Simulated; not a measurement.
CH3N, aminocarbene, SMILES `[CH]N` (charge 0, multiplicity 3; the triplet lies above the singlet ground state).

Z-matrix (Å, degrees):
```
N
H 1 1.0123
H 1 1.0123 2 111.05
C 1 1.3628 2 116.41 3 -136.33
H 4 1.0901 1 125.38 2 -113.01
```
Charge 0, spin multiplicity 3.

Task: Give the CASSCF energy (equal to the ROHF energy for this triplet and active space) and the corrected energy for frozen-core fic-MRCISD+Q@CASSCF(2e,2o)/cc-pVTZ // PBE0-D3(BJ)/def2-TZVP.

Result: 
```
Property                       Value
-----------------------  -----------
CASSCF energy            -93.9883 Ha
corrected energy         -94.3519 Ha
weight of the reference        0.910
```
